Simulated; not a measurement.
A set of 12 reactions (ligand exchange), with CCSD(T)/CBS values in kJ/mol:

```
                                                                                 reaction      ΔE
                                        `OC(O)(O)[SiH3]` + `OBF` → `FBO[SiH3]` + `OC(O)O`  -117.0
                 `F[CH]([AlH2])[SiH2][SiH3]` + `NCF` → `FCN[SiH2][SiH3]` + `F[CH2][AlH2]`   -41.9
                                `CO[SiH2]CF` + `O[SiH](O)F` → `CO[SiH2]O[SiH](O)F` + `CF`  -151.1
`[AlH2][SiH2][SiH2]Cl` + `[SiH3]N[SiH2]Cl` → `[SiH3]N([SiH2]Cl)[SiH2]Cl` + `[AlH2][SiH3]`   -30.3
                                              `B[SiH](F)F` + `C=N` → `C=N[SiH](F)F` + BH₃   -82.2
               `N=C=C[SiH3]` + `C[O][Al]([OH])[OH]` → `C[O][Al]([OH])[O][SiH3]` + `C=C=N`   -85.9
                               `N[BH][GeH]([OH])[F]` + NH₃ → `[NH2][GeH]([OH])[F]` + `BN`   -19.3
              `O[SiH](O)S[SiH](O)O` + `O[SiH](O)F` → `O[SiH](O)O[SiH](O)F` + `O[SiH](O)S`   -54.9
                                   `C=C=[CH][GeH3]` + `CC#CO` → `CC#C[O][GeH3]` + `C=C=C`   -36.4
                                        `OBN[SiH3]` + `CS[Si]O` → `CS[Si]O[SiH3]` + `NBO`   -45.7
                                                        `CBC(C)=O` + NH₃ → `CBN` + `CC=O`  -138.3
          `[SiH3]B[CH2][SnH3]` + `CC(=N)[SiH3]` → `C/C([SiH3])=N\[SiH3]` + `B[CH2][SnH3]`   -33.7
```

Isolated molecules relaxed with PBE0-D4/def2-TZVP; ΔE leaves out vibrations. CCSD(T)/CBS is the MP2 limit (def2-TZVPP, def2-QZVPP) plus CCSD(T) − MP2 in def2-TZVPP, frozen cores. This one scheme is used for every species. DFT in def2-TZVPP. B3LYP here is the variant with VWN-RPA as its local correlation; programs differ in this. Elements past krypton have def2 core potentials. For Ge, Sn outer-core shells are correlated without core-valence functions, which leaves a few kJ/mol of doubt a bond. Scalar relativity is left out up to krypton. Each species was taken in one conformer, which may not be the lowest. Close contacts that the SMILES don't draw, and that count in the energies: Cl···Al 2.53 Å in `[AlH2][SiH2][SiH2]Cl`.

Question: Give the mean, mean absolute and largest difference (level minus CCSD(T)/CBS, kJ/mol) for: PBE0-D4, ωB97X-V, B2PLYP, B3LYP, MP2/def2-TZVPP, SCS-MP2/def2-TZVPP, CCSD/def2-TZVPP, CCSD(T)/def2-TZVPP, HF/def2-QZVPP, MP2/def2-QZVPP, SCS-MP2/def2-QZVPP, HF/CBS(def2), MP2/CBS(def2), CCSD/CBS(def2). (An estimate is asked.)

Answer: The calculation gave: 
```
             level   mean  mean absolute  largest
           PBE0-D4    7.0            7.1     17.1
           ωB97X-V    0.0            2.0      5.2
            B2PLYP   -3.7            4.3     -9.1
             B3LYP   -2.2            5.2      9.0
    MP2/def2-TZVPP   -3.5            4.5     -9.3
SCS-MP2/def2-TZVPP   -6.6            6.6    -10.4
   CCSD/def2-TZVPP   -4.0            4.1     -8.7
CCSD(T)/def2-TZVPP   -1.3            1.5     -4.0
     HF/def2-QZVPP  -20.5           20.5    -33.6
    MP2/def2-QZVPP   -3.2            4.3    -10.1
SCS-MP2/def2-QZVPP   -6.3            6.3    -10.2
      HF/CBS(def2)  -20.7           20.7    -33.9
     MP2/CBS(def2)   -2.2            4.1    -10.0
    CCSD/CBS(def2)   -2.7            2.7     -5.9
```

The largest T1 diagnostic in the set is 0.017, for `CBC(C)=O` (customary mark 0.02).

CCSD(T)/CBS is a level of theory with its own doubt, and the functionals carry their triple-zeta basis error, so these figures describe this set and don't rank the functionals.

Wall-clock times of runs on species here (4 to 14 atoms): PBE0-D4/def2-TZVPP single point (46 runs), 0.45 to 14 s each on 2 to 4 threads, plus one NVIDIA H100 GPU for 5 of the runs; wB97X-V/def2-TZVPP single point (46 runs), 1.3 to 14 s each on 2 to 4 threads, plus one NVIDIA H100 GPU for 5 of the runs; CCSD(T)/def2-QZVPP single point (12 runs), 3.9 s to 1.9 min each on 2 to 4 threads, plus one NVIDIA H100 GPU for 4 of the runs; PBE0-D4/def2-TZVP relaxation (46 runs), 2 s to 1.9 min each on 2 to 4 threads, plus one NVIDIA H100 GPU for 5 of the runs; CCSD(T)/def2-TZVPP single point (46 runs), 0.85 s to 7.9 min each on 2 to 4 threads, plus one NVIDIA H100 GPU for 8 of the runs; PBE0-D4/def2-TZVP vibrational analysis (32 runs), 3.5 s to 3.9 min each on 2 to 4 threads, plus one NVIDIA H100 GPU for one of the runs. They ran on various AMD EPYC, Arm Neoverse and Intel Xeon processors (where recorded). Some hosts and some GPUs were shared, and the program was a development build.
